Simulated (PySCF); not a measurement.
Structure from NMR data

The spectra below were simulated for a compound C₇H₇FOSi.

¹H NMR (400 MHz, computed): δ 8.78 (m, 1H), 8.43 (m, 1H), 8.16 (d, 1H), 7.79 (m, 1H), 4.63 (s, 3H).

¹³C{¹H} NMR (computed): δ 166.0, 148.6, 147.7, 139.4, 137.3, 133.6, 128.6.

Fast rotation and ring inversion assumed for equivalent nuclei, a single conformation, relativity neglected, in vacuum. Structure optimised with GFN2-xTB; NMR shieldings at PBE0/pcSseg-1/GIAO; PySCF.

Shifts are taken against calculated references (same method and geometry level): TMS for ¹H, ¹³C.

What is the structure?

Results:


- Rings plus π bonds: 5 (1 ring in the answer).
- 7 carbon signals for 7 carbons: no two carbons are equivalent.
- Carbon types of the structure: 3 × C, 4 × CH, leaving 3 H on heteroatoms.
- δC 166.0: carbonyl carbon.
- δC 148.6, 147.7, 139.4, 133.6: aromatic CH.
- δC 137.3, 128.6: substituted aromatic carbon.
- δH 8.78, 8.43, 8.16, 7.79: hydrogen on an aromatic CH.
- δH 4.63: hydrogen on a silicon bonded to C.

These data were computed for SMILES c1c(C(=O)F)cccc1[SiH3].

This is the structure that produced the data.

Splittings by ¹⁹F in the carbon and heteronuclear signals aren't shown, as no couplings were computed. Shifts are as computed. Against solution values, carbons near 30 ppm lie about +3 ppm off and those near 130 ppm about +5 ppm. Of 1211 compounds with measured shifts, 218 miss one by over three times the rms of a fit or turn the order of signals round; such compounds aren't used in these exercises. Multiplicities follow the n + 1 count of equivalent neighbours, as no J values were calculated; m marks all less simple cases, F and P coupling included.

Cost: the PBE0/pcSseg-1 NMR shielding run behind this (17 atoms in its input) took 47 s on one thread of Intel Xeon Platinum 8488C, with a peak memory of 0.94 GiB. The host was shared with other jobs.
